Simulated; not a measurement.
Reaction (ligand exchange at a B–O bond): `CB(O)Br` + NH₃ → `CB(N)Br` + H₂O

Isolated molecules relaxed with PBE0-D4/def2-TZVP; ΔE leaves out vibrations. CCSD(T)/CBS adds triple-zeta CCSD(T) − MP2 to the extrapolated MP2 energy (def2 sets, frozen cores). This one scheme is used for every species. DFT in def2-TZVPP. B3LYP here is the variant with VWN-RPA as its local correlation; programs differ in this. HSE06 is defined as in plane-wave codes. For Br outer-core shells are correlated without core-valence functions, which leaves a few kJ/mol of doubt a bond. Scalar relativity is left out up to krypton. One conformer a species, not always the lowest.

`CB(O)Br`:

Cartesian coordinates in Å:
```
C 0.285 0.949 -0.351
B -0.079 -0.482 0.135
O -1.167 -0.725 0.886
Br 1.063 -1.994 -0.348
H -0.440 1.689 -0.010
H 1.278 1.233 0.009
H 0.339 0.980 -1.443
H -1.280 -1.651 1.121
```

NH₃:

```xyz
4

N     0.089    0.260    0.063
H    -0.561   -0.091    0.755
H    -0.384    0.231   -0.832
H     0.856   -0.400    0.015
```

`CB(N)Br`:

```xyz
9

C     0.373   -0.684   -0.915
B     0.250    0.199    0.366
N    -0.940    0.736    0.835
Br    1.858    0.594    1.401
H     1.060   -0.225   -1.632
H    -0.585   -0.846   -1.415
H     0.800   -1.660   -0.668
H    -1.000    1.303    1.663
H    -1.816    0.584    0.366
```

H₂O:

```xyz
3

O     0.138   -0.355   -0.082
H    -0.094    0.339   -0.703
H    -0.044    0.016    0.785
```

```tsv
level	ΔE (kJ/mol)	difference from CCSD(T)/CBS
PBE-D4	11.6	2.6
HSE06-D4	10.0	1.0
B3LYP	14.9	5.9
BHLYP	14.1	5.1
RPA@PBE/def2-TZVPP	12.6	3.6
CCSD(T)/def2-SVP	19.5	10.5
SCS-MP2/def2-TZVPP	11.4	2.4
CCSD(T)/def2-TZVPP	11.7	2.7
MP2/def2-QZVPP	7.9	-1.1
MP2/CBS(def2)	6.8	-2.2
CCSD(T)/CBS	9.0	0
```

Largest T1 diagnostic among the species: 0.010.

Leaving LDA and LC-ωPBE aside and taking each functional with its dispersion term where it has one, the values, not all of them listed here, spread over 9.2 kJ/mol, from PBE0-D4 to B97M-V. LDA lies −3.6 kJ/mol from PBE without D4. In def2-TZVPP, CCSD(T) changes the Hartree–Fock value by −5.3 kJ/mol (the triples alone add −0.0 kJ/mol) and MP2 changes it by −7.4 kJ/mol. From BLYP to BHLYP (50 % exact exchange), in def2-TZVPP and without D4, ΔE moves by −3.0 kJ/mol.

CCSD(T)/CBS has its own doubt, a few kJ/mol and more with outer-core shells, so smaller differences from it don't rank the levels.

Wall-clock times of runs on species here (3 to 9 atoms): PBE0-D4/def2-TZVPP single point (4 runs), 0.2 to 2.4 s each on 2 to 4 threads; PBE-D4/def2-TZVPP single point (4 runs), 0.25 to 2.1 s each on 2 to 4 threads; HSE06-D4/def2-TZVPP single point, 2.6 s on 2 threads; CCSD(T)/def2-QZVPP single point (2 runs), 1.4 to 10 s each on 2 threads; MP2/def2-QZVPP single point (2 runs), 12 to 17 s each on 2 to 4 threads; PBE0-D4/def2-TZVP vibrational analysis (4 runs), 0.8 to 96 s each on 2 to 4 threads. They ran on AMD EPYC 7B13 or AMD EPYC 7R13 (where recorded). Some hosts were shared, and the program was a development build.
